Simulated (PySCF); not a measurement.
C2H3BF2O. Atoms are numbered in the order given.

```xyz
9

C     -1.0851    -1.6122     0.0000
C     -0.0427    -0.7797     0.0000
F      1.2243    -1.2846     0.0000
B     -0.0734     0.7896     0.0000
O      1.0613     1.5119     0.0000
F     -1.2410     1.4248     0.0000
H     -0.9549    -2.6974     0.0000
H     -2.0949    -1.1988     0.0000
H      1.8440     0.9425     0.0000
```

Geometry optimised at B3LYP-D3(BJ)/def2-SVP. This is a generated structure with no PubChem entry under its InChIKey; it may be hypothetical. Other conformers were not sampled.

Calculation: B3LYP/def2-TZVP (PySCF).

ESP charges are fitted to the potential on shells at 1.4 to 2.0 van der Waals radii. Atomic charges (e):

```csv
atom,Löwdin,IAO,Mulliken,ESP fit,meta-Löwdin
C1,-0.14,-0.31,-0.25,-0.48,-0.25
C2,-0.24,0.12,0.15,0.11,0.16
F3,0.16,-0.29,-0.23,-0.19,-0.29
B4,-0.86,0.62,0.35,0.57,0.53
O5,0.23,-0.54,-0.37,-0.58,-0.49
F6,0.34,-0.33,-0.26,-0.26,-0.30
H7,0.13,0.17,0.14,0.24,0.14
H8,0.15,0.18,0.15,0.20,0.15
H9,0.22,0.39,0.34,0.40,0.37
```

Computed Mayer and Wiberg (Löwdin basis) orders of the bonds:
```csv
bond,Mayer,Wiberg
C1–C2,1.81,2.05
C2–F3,0.95,1.62
C2–B4,1.03,1.11
B4–O5,1.39,2.05
B4–F6,1.15,2.05
C1–H7,0.95,0.88
C1–H8,0.94,0.87
O5–H9,0.86,0.92
```
